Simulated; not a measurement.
Reactions of C2H7InS (`[CH3][In]([CH3])[SH]`).

Isolated molecules relaxed with PBE0-D4/def2-TZVP; ΔE leaves out vibrations. CCSD(T)/CBS is the MP2 limit (def2-TZVPP, def2-QZVPP) plus CCSD(T) − MP2 in def2-TZVPP, frozen cores. This one scheme is used for every species. Functionals use def2-TZVPP. Open shells (•) are unrestricted, without spin–orbit coupling. Elements past krypton have def2 core potentials. For Br, I, In outer-core shells are correlated without core-valence functions, which leaves a few kJ/mol of doubt a bond. Scalar relativity is left out up to krypton. One conformer a species, not always the lowest.

```
                                                              reaction  ωB97X-V (eV)  r2SCAN-D4 (eV)
            `[CH3][In]([CH3])[SH]` + HBr → `[CH3][In]([SH])[Br]` + CH₄         -1.78           -1.82
            `[CH3][In]([CH3])[SH]` + HCl → `[CH3][In]([SH])[Cl]` + CH₄         -1.61           -1.65
    `[CH3][In]([CH3])[SH]` + `N=C(N)S` → `CSC(=N)N` + `[CH3][InH][SH]`          0.27            0.28
             `[CH3][In]([CH3])[SH]` + HI → `[CH3][In]([CH3])[I]` + H₂S         -0.66           -0.65
          `[CH3][In]([CH3])[SH]` + CH₃OH → `C[O][In]([CH3])[SH]` + CH₄         -0.56           -0.60
            `[CH3][In]([CH3])[SH]` + H₂S → `[CH3][In]([SH])[SH]` + CH₄         -1.23           -1.29
`[CH3][In]([CH3])[SH]` + `O[SiH3]` → `[CH3][In]([CH3])[O][SiH3]` + H₂S          0.33            0.36
`[CH3][In]([CH3])[SH]` + `NC(O)(O)F` → `CNC(O)(O)F` + `[CH3][InH][SH]`          0.53            0.58
                  `[CH3][In]([CH3])[SH]` → `[CH3]`• + `[CH3][In][SH]`•          3.00            2.61
                  `[CH3][In]([CH3])[SH]` + H₂ → `[CH3][InH][SH]` + CH₄         -0.49           -0.46
```

Give the CCSD(T)/CBS values in the same order. (Best estimate.)

The program gave: -1.77, -1.56, 0.36, -0.69, -0.56, -1.23, 0.31, 0.64, 2.99, -0.39 eV.

Largest T1 diagnostic: 0.016, for `[CH3][In][SH]`•.

Wall times of runs on species here (2 to 14 atoms): PBE0-D4/def2-TZVPP single point (22 runs), 0.05 to 8.6 s each on 2 to 4 threads, plus one NVIDIA H100 GPU for 2 of the runs; PBE0-D4/def2-TZVP vibrational analysis (21 runs), 0.15 s to 5 min each on 2 to 4 threads, plus one NVIDIA H100 GPU for 2 of the runs. They ran on various AMD EPYC, Arm Neoverse and Intel Xeon processors (where recorded). Some hosts and some GPUs were shared with other jobs. The program was a development build.
